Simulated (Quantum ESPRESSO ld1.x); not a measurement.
Values are calculated unless marked as measured or tabulated.
Q: All-electron atom: Lr5+ in [Rn] 5f12. Code: ld1.x of Quantum ESPRESSO 7.5. Model: Dirac Kohn-Sham, revPBE, spin-unpolarised, spherical densities, point nucleus; open shells fill j = l - 1/2 first. Some entries of the table are withheld. Estimate them.

orbital  occ.  eigenvalue (hartree)  r(max) (bohr)
1s1/2       2              -5656.29       0.006450
2s1/2       2              -1106.83        0.04031
2p1/2       2              -1070.04            (1)
2p3/2       4              -818.461            (2)
3s1/2       2                   (3)         0.1148
3p1/2       2              -274.221         0.1056
3p3/2       4              -214.545         0.1261
3d3/2       4              -190.055            (4)
3d5/2       6              -178.905            (5)
4s1/2       2              -80.4593            (6)
4p1/2       2              -72.8268         0.2498
4p3/2       4              -56.4098         0.2882
4d3/2       4              -44.8152            (7)
4d5/2       6              -41.9636            (8)
4f5/2       6              -26.6896         0.2364
4f7/2       8              -25.8835         0.2409
5s1/2       2              -20.6357         0.5146
5p1/2       2              -17.4457         0.5241
5p3/2       4              -13.0759         0.5995
5d3/2       4              -8.51342         0.6300
5d5/2       6              -7.87129         0.6529
6s1/2       2              -4.79299          1.060
6p1/2       2              -3.77952          1.135
6p3/2       4              -2.99386          1.330
5f5/2       6              -2.75096         0.7471
5f7/2       6              -2.64365         0.7622

A: 
(1) 2p1/2 r(max) (bohr): 0.02769
(2) 2p3/2 r(max) (bohr): 0.03820
(3) 3s1/2 eigenvalue (hartree): -290.726
(4) 3d3/2 r(max) (bohr): 0.09608
(5) 3d5/2 r(max) (bohr): 0.1013
(6) 4s1/2 r(max) (bohr): 0.2545
(7) 4d3/2 r(max) (bohr): 0.2746
(8) 4d5/2 r(max) (bohr): 0.2850

Time and hardware: the calculation behind this needed 1 s (wall time) on one thread (processor not recorded).
